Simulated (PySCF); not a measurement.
**Static response to an electric field**

Compound: 3-nitrotoluene, C7H7NO2.
Atom-mapped SMILES: `[CH3:1][c:2]1[cH:3][cH:4][cH:5][c:6]([N+:7](=[O:8])[O-:9])[cH:10]1` (hydrogens: H11, H12, H13 on C1; H14 on C3; H15 on C4; H16 on C5; H17 on C10)

Geometry (PBE0-D3(BJ)/def2-SVP, Å), atoms numbered from 1 in this order:
```xyz
17
C7H7NO2 angstrom
C     -2.419   -0.855    0.258
C     -1.061   -0.243    0.081
C     -0.920    1.123   -0.205
C      0.333    1.704   -0.382
C      1.487    0.933   -0.276
C      1.340   -0.418    0.008
N      2.546   -1.251    0.124
O      2.392   -2.432    0.345
O      3.617   -0.701   -0.008
C      0.097   -1.016    0.187
H     -2.983   -0.842   -0.689
H     -2.351   -1.898    0.594
H     -3.014   -0.296    0.997
H     -1.816    1.743   -0.290
H      0.413    2.771   -0.604
H      2.486    1.349   -0.404
H      0.055   -2.083    0.408
```

Level: CAM-B3LYP/def2-SVPD (PySCF), static field, nuclei fixed, core orbitals frozen in the response. The polarisability tensor in these axes (au):

```
x   126.94  -3.46  -2.07
y    -3.46 108.42 -10.02
z    -2.07 -10.02  59.21
```

Question: What are the eigenvalues, a third of the trace, and Δα (Δα² = ½Σ(αi − αj)² over the three pairs)?

Answer: Principal values 57.14, 109.86 and 127.56 au; mean 98.19 au = 14.55 Å³ = 16.19 × 10⁻⁴⁰ C²·m²/J; Δα = 63.45 au (65 % of the mean).

Question: What is the dipole moment, and where does it point?

Answer: (-4.38, 2.49, -0.33) D, 5.05 D in size, pointing from the negative to the positive side. Measured along this direction, the outermost atoms are O9 at the negative end and H14 and H13 at the positive end.

Question: In a dilute gas of rigid molecules at 400 K, how does the orientational term μ²/3kT compare with the electronic polarisability?

Answer: In Gaussian units μ²/3kT = 153.90 Å³ against 14.55 Å³, a ratio of 10.58; the Debye molar polarisation (4π/3)N_A(α + μ²/3kT) is 424.9 cm³/mol, leaving out the vibrational part.

Question: What would n − 1 = 2πNα be for an ideal gas of these molecules at 350 K and 1 atm, electronic part alone?

Answer: N = p/kT = 2.0968 × 10¹⁹ cm⁻³, so n − 1 = 2π × N × 14.55 × 10⁻²⁴ cm³ = 1917 × 10⁻⁶ at long wavelengths.

Question: Sum over states: ᾱ = Σ f/ω², ω in Eh. What share falls to these 10 lowest TDDFT singlets (eV, f)? 4.08, 0.0001; 4.56, 0.0006; 4.65, 0.0305; 5.10, 0.1951; 6.19, 0.0355; 6.51, 0.2535; 6.56, 0.1728; 7.06, 0.0001; 7.33, 0.0008; 7.34, 0.3671.

Answer: They add up to 19.77 au, 20.1 % of the 98.19 au; the largest single term is 5.56 au, from the state at 5.10 eV. Terms in order: 0.00, 0.02, 1.04, 5.56, 0.69, 4.43, 2.98, 0.00, 0.01, 5.04 au. Higher excitations give the rest. The strengths listed sum to 1.056.

Question: Give the eigenvalues of the traceless quadrupole moment Θ = ½Σq(3rr − r²1), origin at the centre of nuclear charge.

Answer: -7.93, 0.21, 7.72 D·Å. The values depend on the origin, since the dipole doesn't vanish. The electronic extent ⟨r²⟩ about the same centre is 1511 bohr², a root-mean-square distance of 2.42 Å for the 72 electrons.

Question: Rayleigh depolarisation ratio (linearly polarised light, static tensor)?

Answer: ρ = 3Δα²/(45ᾱ² + 4Δα²) = 12078.0/(433836 + 16104.0) = 0.0268.

Geometry: PBE0-D3(BJ)/def2-SVP; no solvent, vibrations or thermal averaging.

Run time: the TDDFT CAM-B3LYP/def2-SVPD run behind this (17 atoms in its input) needed 3.4 min of wall time on one thread of AMD EPYC 9R45, with a peak memory of 1.7 GiB. The host was shared, so the time is rough.
